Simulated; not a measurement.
Reactions of GeH₇NO₂Si (`O[SiH](O)[NH][GeH3]`).

Gas-phase electronic energies from the program, PBE0-D4/def2-TZVP geometries. CCSD(T)/CBS adds triple-zeta CCSD(T) − MP2 to the extrapolated MP2 energy (def2 sets, frozen cores). This one scheme is used for every species, atoms too. DFT in def2-TZVPP. Open shells (•) are unrestricted, without spin–orbit coupling. Spin–orbit coupling would lower the free atoms: a little for O, Si; clearly for Ge. For Ge outer-core shells are correlated without core-valence functions, so the limit isn't a true one: a few kJ/mol of doubt a bond, and 10 to 20 or more in all where bonds break to atoms. Scalar relativity is left out up to krypton. Each species was taken in one conformer, which may not be the lowest.

```
                                                                        reaction  CCSD(T)/CBS(def2) (kJ/mol)
                       `O[SiH](O)[NH][GeH3]` + H–F → `O[SiH](F)[NH][GeH3]` + H₂O                         -45
                                 `O[SiH](O)[NH][GeH3]` → `O[SiH2][NH][GeH2][OH]`                          75
`O[SiH](O)[NH][GeH3]` + `O[Si](F)(F)F` → `O[SiH](O)O[Si](F)(F)F` + `[NH2][GeH3]`                         -54
                              `O[SiH](O)[NH][GeH3]` → `[NH][GeH3]`• + `O[SiH]O`•                           ?
                            `O[SiH](O)[NH][GeH3]` → Ge• + 7 H• + N• + 2 O• + Si•                           ?
                                 `O[SiH](O)[NH][GeH3]` → `N[SiH](O)O` + `[GeH2]`                           ?
               `O[SiH](O)[NH][GeH3]` + `O=CCS` → `O=C[SiH](O)O` + `SC[NH][GeH3]`                         152
        `O[SiH](O)[NH][GeH3]` + `O[SiH2]F` → `O[SiH](O)O[SiH2]F` + `[NH2][GeH3]`                         -51
                   `O[SiH](O)[NH][GeH3]` + CH₃OH → `O[CH2][GeH3]` + `N[SiH](O)O`                          37
          `O[SiH](O)[NH][GeH3]` + `BOC(C)=O` → `BO[C](=O)[GeH3]` + `CN[SiH](O)O`                         102
```

Question: Fill in the missing values. (An estimate is asked.)

Answer: Computed: `O[SiH](O)[NH][GeH3]` → `[NH][GeH3]`• + `O[SiH]O`•: +517.2 kJ/mol; `O[SiH](O)[NH][GeH3]` → Ge• + 7 H• + N• + 2 O• + Si•: +4178.8 kJ/mol; `O[SiH](O)[NH][GeH3]` → `N[SiH](O)O` + `[GeH2]`: +180.0 kJ/mol.

Largest T1 diagnostic: 0.015, for `BO[C](=O)[GeH3]`.

Wall-clock times of runs on species here (2 to 12 atoms): PBE0-D4/def2-TZVPP single point (22 runs), 0.15 to 7.5 s each on 2 to 4 threads, plus one NVIDIA H100 GPU for 3 of the runs; CCSD(T)/def2-TZVPP single point (22 runs), 0.25 s to 16 min each on 2 to 4 threads, plus one NVIDIA H100 GPU for 6 of the runs; PBE0-D4/def2-TZVP relaxation (22 runs), 0.76 to 82 s each on 2 to 4 threads, plus one NVIDIA H100 GPU for 4 of the runs; PBE0-D4/def2-TZVP vibrational analysis (18 runs), 0.8 s to 2.5 min each on 2 to 4 threads, plus one NVIDIA H100 GPU for 2 of the runs. They ran on various AMD EPYC, Arm Neoverse and Intel Xeon processors (where recorded). Some hosts and some GPUs were shared, and the program was a development build.
